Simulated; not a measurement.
Species: H4GeO, SMILES `[OH][GeH3]` with one electron removed (charge 1, multiplicity 2), formula H$_{4}$GeO.

### Question
How many basis functions does frozen-core CCSD(T)/cc-pVTZ // PBE-D3(BJ)/def2-TZVP use, how many core orbitals are frozen, and how many electrons are correlated?

### Answer
129 basis functions and 10 frozen orbitals, which leaves 23 correlated electrons (filled d shells below the valence shell are correlated). Core time is of the order of minutes.
